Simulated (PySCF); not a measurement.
Order these species by their calculated properties.

All species are isolated and taken at one optimised geometry, non-relativistic unless stated; the electronic structure was computed with PySCF and density fitting.

The conformers computed, where there is a choice (atom-mapped SMILES and torsion angles):
- `[O:1]=[CH:2][C:3]([SiH3:4])([SiH3:5])[SiH2:6][NH:7][SiH3:8]`: O1–C2–C3–Si4 126°, C2–C3–Si6–N7 178°, C3–Si6–N7–Si8 178°
- `[CH3:1][CH:2]1[CH2:3][P:4]([CH:5]2[CH2:6][CH2:7][CH2:8]2)[CH2:9]1`: C3–P4–C5–C6 169°
- `[CH3:1][SiH2:2][S:3][CH2:4][CH2:5][CH2:6][SiH3:7]`: C1–Si2–S3–C4 97°, Si2–S3–C4–C5 -66°, S3–C4–C5–C6 -57°, C4–C5–C6–Si7 -64°
- `[CH2:1][C@@H:2]([NH2:3])[CH:4]([CH3:5])[CH3:6]`: C1–C2–C4–C5 173°, H–N3–C2–C1 59°, H–N3–C2–C1 -59°
- `[CH2:1]=[CH:2][CH2:3][c:4]1[cH:5][cH:6][cH:7][c:8]([OH:9])[cH:10]1`: C1–C2–C3–C4 123°, C2–C3–C4–C5 101°, H–O9–C8–C7 -179°

The conformers of `CC1=C(C(C)C)PCC1`, `CC1=C(C(C)C)CPC1`, `C=C[C@@H]1CC=CCCC1` and `CCCP1CCC=C1C` aren't listed.

Question: Rank by dipole moment, lowest first (PBE0/pcSseg-1 at GFN2-xTB geometries).
A. `[SiH3]N[SiH2]C([SiH3])([SiH3])C=O`
B. `S=[PH](C)C`
C. `Cn1cnnc1`
D. `CC1CP(C2CCC2)C1`
E. `C(CC[SiH3])S[SiH2]C`

Answer: D (1.45 D), E (2.17 D), A (2.48 D), B (4.67 D), C (6.31 D).

Q: By how much do the two ends of that ranking differ?

A: By 4.86 D, between `Cn1cnnc1` and `CC1CP(C2CCC2)C1`.

Question: Rank by smallest rotational constant, highest first (GFN2-xTB).
A. `CC1CP(C2CCC2)C1`
B. `O=CC([SiH3])([SiH3])[SiH2]N[SiH3]`
C. `Cn1cnnc1`
D. `C[SiH2]SCCC[SiH3]`
E. `[CH2][C@@H](N)C(C)C` [radical]
F. `C[PH](C)=S`

Answer: C (2.734 GHz), F (2.463 GHz), E (2.370 GHz), A (0.722 GHz), D (0.623 GHz), B (0.518 GHz).

Q: By how much do the two ends of that ranking differ?

A: By 2.216 GHz, between `Cn1cnnc1` and `O=CC([SiH3])([SiH3])[SiH2]N[SiH3]`.

Question: Rank by HOMO–LUMO gap, lowest first (PBE0/pcSseg-1 at GFN2-xTB geometries).
A. `O=CC([SiH3])([SiH3])[SiH2]N[SiH3]`
B. `C[SiH2]SCCC[SiH3]`
C. `C=CCc1cccc(c1)O`
D. `CC1CP(C2CCC2)C1`
E. `CC1=C(C(C)C)CPC1`
F. `CC1=C(C(C)C)PCC1`

Answer: C (6.24 eV), A (6.37 eV), F (6.67 eV), E (7.01 eV), D (7.15 eV), B (7.32 eV).

Q: By how much do the two ends of that ranking differ?

A: By 1.08 eV, between `C[SiH2]SCCC[SiH3]` and `C=CCc1cccc(O)c1`.

Question: Rank by HOMO energy, highest first (PBE0/pcSseg-1 at GFN2-xTB geometries).
A. `C=C[C@@H]1CC=CCCC1`
B. `CC1CP(C2CCC2)C1`
C. `C=CCC1=CC=CC(O)=C1`
D. `CCCP1CCC=C1C`
E. `C[SiH2]SCCC[SiH3]`
F. `n1cn(C)cn1`
G. `O=CC([SiH3])([SiH3])[SiH2]N[SiH3]`

Answer: D (-6.21 eV), B (-6.33 eV), C (-6.53 eV), E (-6.74 eV), A (-6.92 eV), F (-7.13 eV), G (-7.68 eV).

Run times: 11 timed runs behind this (inputs of 11 to 24 atoms) took 12 s to 3.1 min of wall time each (median 81 s), on one thread of various AMD EPYC, Arm Neoverse and Intel Xeon processors (where recorded). Some hosts were shared with other jobs.
